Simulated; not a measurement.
A set of 12 reactions (group exchange), with CCSD(T)/CBS values in kJ/mol:

```json
{"reaction": "`S[SiH2][SeH]` + `[NH]1[AlH][SiH2]1` → `[SeH][SiH]1[NH][AlH]1` + `[SiH3]S`", "ΔE": "-13.7"}
{"reaction": "`BB(C)I` + `C=C1C[SiH2]1` → `B[SiH]1CC1=C` + `CBI`", "ΔE": "7.2"}
{"reaction": "`C[SiH2][AlH][CH2]Cl` + `[SnH4]` → `C[SiH2][AlH][SnH3]` + `CCl`", "ΔE": "-39.5"}
{"reaction": "`FC1(F)OC1(F)F` + `FCF` → `FC(F)C1(F)OC1(F)F` + H–F", "ΔE": "-31.7"}
{"reaction": "`B[SiH2]C(F)Cl` + `NCF` → `B[SiH2]N` + `FCC(F)Cl`", "ΔE": "-72.5"}
{"reaction": "`BBCOC` + `C[SiH2]S[SiH3]` → `BC[SiH2]S[SiH3]` + `BCOC`", "ΔE": "-26.0"}
{"reaction": "`C=C[CH2][InH2]` + `[CH3][GeH3]` → `C=C[CH2][GeH3]` + `[CH3][InH2]`", "ΔE": "13.9"}
{"reaction": "`[CH3][GeH]([SiH3])[Cl]` + CH₄ → `[CH3][GeH]([CH3])[SiH3]` + HCl", "ΔE": "98.4"}
{"reaction": "`N=[C](S)[GeH3]` + `C=C(N)OC` → `C=C(N)[O][GeH3]` + `CC(=N)S`", "ΔE": "-102.7"}
{"reaction": "`C[Si]1([SeH])CO1` + `[AlH2][CH2]Cl` → `Cl[CH2][AlH][SeH]` + `C[SiH]1CO1`", "ΔE": "-62.2"}
{"reaction": "`CC[SiH](Cl)OC` + `CCCCC(C)C` → `CO[SiH](C)Cl` + `CCCCC(C)CC`", "ΔE": "-4.0"}
{"reaction": "`[F][Zn][CH2][SeH]` + `FC1C=N1` → `FC1([SeH])C=N1` + `[CH3][Zn][F]`", "ΔE": "-2.0"}
```

Program: an electronic-structure code. Geometries: PBE0-D4/def2-TZVP. ΔE: electronic, gas phase. CBS: MP2 limit from def2 TZ/QZ plus the TZ coupled-cluster correction, frozen cores. This one scheme is used for every species. DFT in def2-TZVPP. B3LYP here is the variant with VWN-RPA as its local correlation; programs differ in this. Elements past krypton have def2 core potentials. For Ge, I, In, Se, Sn outer-core shells are correlated without core-valence functions, which leaves a few kJ/mol of doubt a bond. Scalar relativity is left out up to krypton. Each species was taken in one conformer, which may not be the lowest. Close contacts that the SMILES don't draw, and that count in the energies: I···B 2.66 Å in `BB(C)I`; Cl···Al 2.46 Å in `C[SiH2][AlH][CH2]Cl`.

Problem. Give the mean, mean absolute and largest difference (level minus CCSD(T)/CBS, kJ/mol) for: PBE0-D4, B3LYP-D4, ωB97X-V, ωB97M-V, B2PLYP, PBE0, B3LYP, HF/def2-TZVPP, MP2/def2-TZVPP, SCS-MP2/def2-TZVPP, CCSD(T)/def2-TZVPP, HF/def2-QZVPP, SCS-MP2/def2-QZVPP, CCSD/CBS(def2). (Estimate.)

Solution. Computed: 
```tsv
level	mean	mean absolute	largest
PBE0-D4	2.4	3.6	11.8
B3LYP-D4	2.5	5.1	14.1
ωB97X-V	2.3	4.5	13.2
ωB97M-V	2.0	4.1	12.7
B2PLYP	2.0	4.3	14.4
PBE0	3.2	4.8	16.2
B3LYP	3.7	7.0	21.8
HF/def2-TZVPP	2.2	11.6	27.5
MP2/def2-TZVPP	-1.1	2.7	-8.0
SCS-MP2/def2-TZVPP	-0.3	3.2	6.8
CCSD(T)/def2-TZVPP	-0.1	2.3	6.4
HF/def2-QZVPP	2.3	11.8	27.6
SCS-MP2/def2-QZVPP	-0.3	2.4	-5.3
CCSD/CBS(def2)	-0.1	1.9	-4.2
```

The largest T1 diagnostic in the set is 0.016, for `B[SiH]1CC1=C` (customary mark 0.02).

CCSD(T)/CBS is a level of theory with its own doubt, and the functionals carry their triple-zeta basis error, so these figures describe this set and don't rank the functionals.

Wall-clock times of runs on species here (2 to 26 atoms): PBE0-D4/def2-TZVPP single point (48 runs), 0.15 to 38 s each on 2 to 6 threads, plus one NVIDIA H100 GPU for 5 of the runs; B97M-V/def2-TZVPP single point (38 runs), 0.45 to 15 s each on 2 to 6 threads, plus one NVIDIA H100 GPU for 4 of the runs; MP2/def2-QZVPP single point (40 runs), 2.8 to 67 s each on 2 to 6 threads, plus one NVIDIA H100 GPU for 5 of the runs; PBE0-D4/def2-TZVP vibrational analysis (35 runs), 1.2 s to 3.6 min each on 2 to 4 threads, plus one NVIDIA H100 GPU for one of the runs. They ran on various AMD EPYC, Arm Neoverse and Intel Xeon processors (where recorded). Some hosts and some GPUs were shared with other jobs. The program was a development build.
